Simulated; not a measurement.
Values are calculated unless marked as measured or tabulated.
Kinetic energies: the exact non-interacting value of the Kohn-Sham orbitals and orbital-free approximations, in hartree. Species: I2+ [Kr] 4d10 5s2 5p3; Am [Rn] 5f7 7s2; Sb [Kr] 4d10 5s2 5p3; Sc3+ [Ar]. Code: a radial shooting solver on a logarithmic mesh with Libxc functionals. Model: non-relativistic Kohn-Sham, LDA (Slater exchange, Perdew-Wang correlation), spin-polarised, spherical densities, point nucleus. Every spin shell is full or empty, so the densities are truly spherical. Functionals are evaluated on that one density, not self-consistently.

functional          I2+       Am       Sb     Sc3+
exact           6910.06  27682.5  6306.91  755.930
Thomas-Fermi     6549.8    26477   5975.1   703.73
von Weizsacker   2815.3   9242.7   2601.0   422.64
TF + vW          9365.1    35720   8576.1   1126.4
TF + vW/9        6862.6    27504   6264.1   750.69
TF + vW/5        7112.9    28326   6495.3   788.26
LC94             6913.8    27693   6311.1   756.23
APBEK            6917.3    27698   6314.3   757.08
revAPBEK         6929.2    27733   6325.4   759.39
Perdew 92        6863.2    27506   6264.7   750.78
Thakkar          6868.2    27457   6270.2   753.91
Pearson          6846.9    27467   6249.3   745.25
LKT              8204.4    31811   7505.7   963.35
DePristo-Kress   6902.1    27629   6300.6   755.82
Ernzerhof        6881.1    27557   6281.3   754.66

Time and hardware: 4 timed runs behind this needed 0.18 to 0.5 s of wall time each, on one thread (processor not recorded).
